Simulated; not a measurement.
A set of 12 reactions (group exchange), with CCSD(T)/CBS values in kJ/mol:

```json
{"reaction": "`O=C[SiH2]Cl` + `[CH3][GaH][NH2]` → `[NH2][GaH][SiH2]C=O` + `CCl`", "ΔE": "133.5"}
{"reaction": "`C=C(F)B(S)Cl` + `BO` → `C=C(F)BO` + `SBCl`", "ΔE": "-19.2"}
{"reaction": "`CC(C)=N[SiH3]` + `CCC(=O)CC(C)=O` → `CC(=O)CC(=O)C(C)C` + `C/C=N\\[SiH3]`", "ΔE": "18.0"}
{"reaction": "`[AlH2][CH]1C=COC1` + `[SiH3][SiH2][SiH3]` → `[AlH2][SiH2][SiH2][SiH3]` + `C1=COCC1`", "ΔE": "-25.9"}
{"reaction": "`FC(F)CBr` + SiH₄ → `FC([SiH3])CBr` + H–F", "ΔE": "-31.0"}
{"reaction": "`[NH2][Al]([OH])[CH2][SiH3]` + CH₄ → `C[CH2][Al]([NH2])[OH]` + SiH₄", "ΔE": "76.2"}
{"reaction": "`C[O][Ge]([OH])([F])[Cl]` + SiH₄ → `C[O][Ge]([OH])([SiH3])[Cl]` + H–F", "ΔE": "39.8"}
{"reaction": "`O[SiH]1[CH2][AlH]1` + `[SiH3][SiH3]` → `[SiH3][SiH2][SiH]1[CH2][AlH]1` + H₂O", "ΔE": "56.2"}
{"reaction": "`C/C=C/CC` + `CC(C)C` → `CC/C=C/C(C)(C)C` + CH₄", "ΔE": "-15.9"}
{"reaction": "`O/C(Cl)=C/[SiH3]` + SiH₄ → `O/C([SiH3])=C/[SiH3]` + HCl", "ΔE": "-41.5"}
{"reaction": "`C[O][In]([OH])[SH]` + CH₄ → `C[O][In]([CH3])[SH]` + H₂O", "ΔE": "37.4"}
{"reaction": "`F[SiH](Cl)[SiH2][SiH3]` + CH₄ → `C[SiH2][SiH](F)Cl` + SiH₄", "ΔE": "13.7"}
```

Calculated with an electronic-structure code (gas phase, PBE0-D4/def2-TZVP geometries, no zero-point term in ΔE). CCSD(T)/CBS adds triple-zeta CCSD(T) − MP2 to the extrapolated MP2 energy (def2 sets, frozen cores). This one scheme is used for every species. Double bonds are as drawn, so ΔE can hold a change between cis and trans. Functionals use def2-TZVPP. B3LYP here is the variant with VWN-RPA as its local correlation; programs differ in this. Elements past krypton have def2 core potentials. For Br, Ga, Ge, In outer-core shells are correlated without core-valence functions, which leaves a few kJ/mol of doubt a bond. Scalar relativity is left out up to krypton. One conformer a species, not always the lowest. Close contacts that the SMILES don't draw, and that count in the energies: H···Al 2.01 Å in `[AlH2][SiH2][SiH2][SiH3]`.

Q: Give the mean, mean absolute and largest difference (level minus CCSD(T)/CBS, kJ/mol) for: PBE-D4, r2SCAN-D4, ωB97X-V, ωB97M-V, B2PLYP, PBE, r2SCAN, B3LYP, SCS-MP2/def2-TZVPP, CCSD(T)/def2-TZVPP, HF/def2-QZVPP, MP2/def2-QZVPP, HF/CBS(def2), CCSD/CBS(def2). (An estimate is asked.)

A: the program gave:
```csv
level,mean,mean absolute,largest
PBE-D4,-1.5,8.0,-24.0
r2SCAN-D4,4.4,6.0,15.4
ωB97X-V,4.1,5.6,18.2
ωB97M-V,3.6,4.6,13.4
B2PLYP,5.3,7.0,14.0
PBE,1.0,8.8,-23.1
r2SCAN,5.2,7.0,16.9
B3LYP,5.9,9.6,19.8
SCS-MP2/def2-TZVPP,4.4,6.4,17.5
CCSD(T)/def2-TZVPP,1.3,2.8,9.8
HF/def2-QZVPP,11.6,15.9,42.7
MP2/def2-QZVPP,1.9,5.0,12.4
HF/CBS(def2),11.6,16.0,43.0
CCSD/CBS(def2),0.8,2.1,4.7
```

The largest T1 diagnostic in the set is 0.016, for `C[O][In]([OH])[SH]` (customary mark 0.02).

CCSD(T)/CBS is a level of theory with its own doubt, and the functionals carry their triple-zeta basis error, so these figures describe this set and don't rank the functionals.

Wall times of runs on species here (2 to 24 atoms): PBE-D4/def2-TZVPP single point (39 runs), 0.2 to 9 s each on 2 to 4 threads, plus one NVIDIA H100 GPU for 5 of the runs; r2SCAN-D4/def2-TZVPP single point (39 runs), 0.45 to 9.5 s each on 2 to 4 threads, plus one NVIDIA H100 GPU for 5 of the runs; wB97X-V/def2-TZVPP single point (39 runs), 0.4 to 17 s each on 2 to 4 threads, plus one NVIDIA H100 GPU for 5 of the runs; wB97M-V/def2-TZVPP single point (39 runs), 0.55 to 27 s each on 2 to 4 threads, plus one NVIDIA H100 GPU for 5 of the runs; PBE0-D4/def2-TZVP relaxation (39 runs), 0.65 s to 2.9 min each on 2 to 4 threads, plus one NVIDIA H100 GPU for 8 of the runs; PBE0-D4/def2-TZVP vibrational analysis (23 runs), 0.8 s to 4 min each on 2 to 4 threads, plus one NVIDIA H100 GPU for one of the runs. They ran on various AMD EPYC, Arm Neoverse and Intel Xeon processors (where recorded). Some hosts and some GPUs were shared, so the times are rough. The program was a development build.
